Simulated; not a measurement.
Species: CH3O, charge 0, doublet.
wB97X-D3(BJ)/def2-SVP geometry:
```
C
O 1 1.1856
H 1 1.1223 2 124.72
H 1 1.2574 3 113.35 2 180.00
H 4 1.0970 3 150.13 1 -180.00
```
Charge 0, spin multiplicity 2.

Hartree-Fock and CCSD correlation energies in hartree. Open shells are spin-unrestricted; no spin-orbit coupling. Correlated methods leave the cores frozen. No relativity. The UHF reference of CH3O (saddle point or complex, doublet) is spin-contaminated (<S^2> up to 0.04 over the pure value in the sets run).

```json
[
 {"basis": "cc-pVTZ", "X": "3", "E(HF)": "-114.38376", "E(corr, CCSD)": "-0.41981"},
 {"basis": "cc-pVQZ", "X": "4", "E(HF)": "-114.39287", "E(corr, CCSD)": "-0.44432"},
 {"basis": "cc-pV5Z", "X": "5", "E(HF)": "-114.39511", "E(corr, CCSD)": "withheld"}
]
```

Fit E(corr) = E∞ + A/X³ to X = 3 and 4, predict X = 5, and compare with the run.

A = (-0.41981 - (-0.44432))/(1/27 - 1/64) = 1.1447; E∞ = -0.44432 - A/64 = -0.46221; at X = 5, E∞ + A/125 = -0.45305. The run gave -0.45275, 0.30 mEh above the prediction. The same form on X = 4 and 5 gives E∞ = -0.46159, 0.61 mEh above the first estimate.
